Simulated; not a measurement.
The numbers below are computed, except where a source is named.
At45+, 40 electrons, occupied as [Kr] 4d4 (the NIST ground configuration).

Code: a radial shooting solver on a logarithmic mesh with Libxc functionals. Model: Dirac Kohn-Sham, PBE, spin-unpolarised, spherical densities, point nucleus; open shells are shared between the two j in proportion to 2j + 1.

Energy parts (hartree):
part                       energy
total                 -21567.7488
kinetic                25720.1376
electron-nucleus      -51583.5411
Hartree                 4623.0813
exchange-correlation    -327.4267

Orbitals (lengths in bohr, moments of r in powers of bohr):
orbital  occ.  eigenvalue (hartree)      <r^2>
1s1/2       2             -3598.823  0.0003249
2s1/2       2             -717.1334   0.004846
2p1/2       2             -692.6290   0.003392
2p3/2       4             -597.0053   0.004565
3s1/2       2             -233.0601    0.03075
3p1/2       2             -222.2218    0.02780
3p3/2       4             -200.1275    0.03366
3d3/2       4             -182.8896    0.02541
3d5/2       6             -178.2166    0.02697
4s1/2       2             -105.3715     0.1250
4p1/2       2             -100.6029     0.1229
4p3/2       4             -93.59861     0.1415
4d3/2     1.6             -86.14063     0.1333
4d5/2     2.4             -84.67515     0.1385

The highest occupied level is 4d5/2 at -2304.1 eV. The density falls to 0.001 e/bohr^3 at r = 0.94 bohr. For comparison, the ionisation energy in NIST's Atomic Spectra Database is 2373 eV (theoretical). In exact Kohn-Sham theory the highest level is minus the ionisation energy, but local and semilocal functionals leave it too shallow, through self-interaction and a potential that decays too fast; potentials with the right tail come closer. Summed over all electrons, <r^2> = 2.158 bohr^2, which gives a Langevin (diamagnetic) susceptibility term of -1.71 x 10^-6 cm^3/mol.

Beside tabulated values, note that spin-unpolarised runs miss the spin-polarisation part of the exchange energy of open shells.

The run behind this took 0.15 s of wall time on one thread (processor not recorded).
